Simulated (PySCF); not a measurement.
A survey of 29Si NMR shifts

[PySCF 2.14.0 with density-fitted response routines: GFN2-xTB structure; shieldings: GIAO PBE0/pcSseg-1; fast rotation and ring inversion assumed for equivalent nuclei; in vacuum; non-relativistic; one conformer]

Shieldings were converted by a linear fit to measured shifts: 29Si: δ = 279.94 − 0.822σ (rms 8.9 ppm, 72 shifts, 25.8 ppm with the 6 outliers that the fit left out vs TMS, solution or neat liquid). A few per cent of atoms miss by over 2 rms, more outside the fitted compound classes.

Give the 29Si shifts of `O=C1[SiH2][SiH2][SiH2][C@@H]1C(F)F`, `C[Si@@H]([SiH3])[Si@@H](C)[SiH3]`, `[SiH3]C(=C=S)N([SiH3])[SiH3]`, `CO[SiH2]O[C@@H](C)C[SiH3]`, `CC1=NN([SiH3])C[C@H]1F`, `O=C/C(=C\C(F)(F)F)[SiH2]F`, `CS[SiH2][SiH2][SiH2]C#N`.

Answers


```tsv
compound	environment	δ (ppm)
[O:1]=[C:2]1[SiH2:3][SiH2:4][SiH2:5][C@@H:6]1[CH:7]([F:8])[F:9]	Si5: silicon bonded to C, Si, 2 H, in a 5-membered ring	-72.7
[O:1]=[C:2]1[SiH2:3][SiH2:4][SiH2:5][C@@H:6]1[CH:7]([F:8])[F:9]	Si3: silicon bonded to C, Si, 2 H, in a 5-membered ring	-80.7
[O:1]=[C:2]1[SiH2:3][SiH2:4][SiH2:5][C@@H:6]1[CH:7]([F:8])[F:9]	Si4: silicon bonded to 2 Si, 2 H, in a 5-membered ring	-113.7
[CH3:1][Si@@H:2]([SiH3:3])[Si@@H:4]([CH3:5])[SiH3:6]	Si2/4: silicon bonded to C, 2 Si, H (×2)	-73.5
[CH3:1][Si@@H:2]([SiH3:3])[Si@@H:4]([CH3:5])[SiH3:6]	Si3/6: silicon bonded to Si, 3 H (×2)	-102.9
[SiH3:1][C:2](=[C:3]=[S:4])[N:5]([SiH3:6])[SiH3:7]	Si6/7: silicon bonded to N, 3 H (×2)	-42.5
[SiH3:1][C:2](=[C:3]=[S:4])[N:5]([SiH3:6])[SiH3:7]	Si1: silicon bonded to C, 3 H	-49.2
[CH3:1][O:2][SiH2:3][O:4][C@@H:5]([CH3:6])[CH2:7][SiH3:8]	Si3: silicon bonded to 2 O, 2 H	-34.9
[CH3:1][O:2][SiH2:3][O:4][C@@H:5]([CH3:6])[CH2:7][SiH3:8]	Si8: silicon bonded to C, 3 H	-76.9
CC1=NN([SiH3])C[C@H]1F	silicon bonded to N, 3 H	-52.1
O=C/C(=C\C(F)(F)F)[SiH2]F	silicon bonded to C, F, 2 H	-15.8
[CH3:1][S:2][SiH2:3][SiH2:4][SiH2:5][C:6]#[N:7]	Si3: silicon bonded to S, Si, 2 H	-45.8
[CH3:1][S:2][SiH2:3][SiH2:4][SiH2:5][C:6]#[N:7]	Si5: silicon bonded to C, Si, 2 H	-89.7
[CH3:1][S:2][SiH2:3][SiH2:4][SiH2:5][C:6]#[N:7]	Si4: silicon bonded to 2 Si, 2 H	-109.0
```

Time and hardware: 7 timed runs behind this (PBE0/pcSseg-1 NMR shielding; inputs of 14 to 22 atoms) needed 34 s to 1.7 min of wall time each (median 47 s), on one thread of various Arm Neoverse and Intel Xeon processors (where recorded). Some hosts were shared, so the times are rough.
